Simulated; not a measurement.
Born–Oppenheimer molecular dynamics of CH6BFN2O (12 atoms, charge 0, multiplicity 1). It goes on from the last frame of an earlier run, with new velocities.

All numbers below come from an electronic-structure code, UKS revPBE/STO-3G.

| Quantity | Value |
| --- | --- |
| ensemble | NVT, Langevin thermostat |
| time step | 1 fs |
| steps asked | 332 |
| set temperature | 2000 K |
| friction | 0.01 /fs |
| seed | 52878 |

First frame:

```xyz
12
Properties=species:S:1:pos:R:3
N -0.533 -1.255 0.774
B 0.658 -0.490 0.594
O 1.824 -0.911 1.350
N 0.597 0.694 -0.357
C -0.627 0.806 -1.150
F -1.821 0.731 -0.346
H -0.681 -2.019 1.440
H -1.424 -0.795 0.509
H 2.593 -0.363 0.981
H 0.911 1.646 -0.029
H -0.695 -0.084 -1.903
H -0.774 1.792 -1.679
```

Problem. How far do the bonds stretch over the last three quarters of this one trajectory? (Pairs bonded in most of those frames.)

Solution. 
```json
{"bond": "N1–B2", "mean (Å)": "1.474", "spread (Å)": "0.058", "shortest": "1.30", "longest": "1.62"}
{"bond": "N1–H7", "mean (Å)": "1.073", "spread (Å)": "0.069", "shortest": "0.92", "longest": "1.25"}
{"bond": "N1–H8", "mean (Å)": "1.071", "spread (Å)": "0.070", "shortest": "0.92", "longest": "1.22"}
{"bond": "B2–O3", "mean (Å)": "1.418", "spread (Å)": "0.070", "shortest": "1.27", "longest": "1.56"}
{"bond": "B2–N4", "mean (Å)": "1.570", "spread (Å)": "0.096", "shortest": "1.40", "longest": "1.77"}
{"bond": "O3–H9", "mean (Å)": "1.039", "spread (Å)": "0.031", "shortest": "0.98", "longest": "1.13"}
{"bond": "N4–C5", "mean (Å)": "1.535", "spread (Å)": "0.067", "shortest": "1.39", "longest": "1.66"}
{"bond": "N4–H10", "mean (Å)": "1.082", "spread (Å)": "0.048", "shortest": "0.98", "longest": "1.20"}
{"bond": "C5–F6", "mean (Å)": "1.479", "spread (Å)": "0.102", "shortest": "1.27", "longest": "1.74"}
{"bond": "C5–H11", "mean (Å)": "1.161", "spread (Å)": "0.083", "shortest": "1.01", "longest": "1.33"}
{"bond": "C5–H12", "mean (Å)": "1.147", "spread (Å)": "0.055", "shortest": "1.04", "longest": "1.28"}
```

Mean temperature of the second half: 1819 K. A run of 0.33 ps of so small a system gives no equilibrium averages. Limits of this set-up: minimal basis.

The run took 17 min on 1 thread of Arm Neoverse V2, with other jobs on the host, peak memory 0.12 GiB.
